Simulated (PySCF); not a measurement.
FGaH4O2S, neutral, multiplicity 1. Atoms are numbered in the order given.

```xyz
9

Ga     0.4563     0.0012    -0.2766
F      0.7972     1.5722     0.4736
O      1.5583    -1.3645     0.0772
H      2.1708    -1.1718     0.7990
O     -0.4875     0.0314    -1.8057
H     -0.1605    -0.6000    -2.4593
S     -1.7457    -0.1822     1.1526
H     -1.5937     1.1430     1.3892
H     -2.3741     0.0208    -0.0313
```

The structure is a stationary point at B3LYP-D3(BJ)/def2-SVP. The structure was generated by enumeration; whether it is a known compound was not checked. One conformer was computed; it need not be the lowest.

Level of theory: M06-2X/def2-TZVP run with PySCF.

Atomic charges (e):

| atom | IAO | Löwdin |
|---|---|---|
| Ga1 | 1.24 | -0.15 |
| F2 | -0.59 | -0.17 |
| O3 | -0.81 | -0.23 |
| H4 | 0.36 | 0.17 |
| O5 | -0.82 | -0.25 |
| H6 | 0.36 | 0.17 |
| S7 | -0.03 | 0.28 |
| H8 | 0.14 | 0.08 |
| H9 | 0.14 | 0.09 |
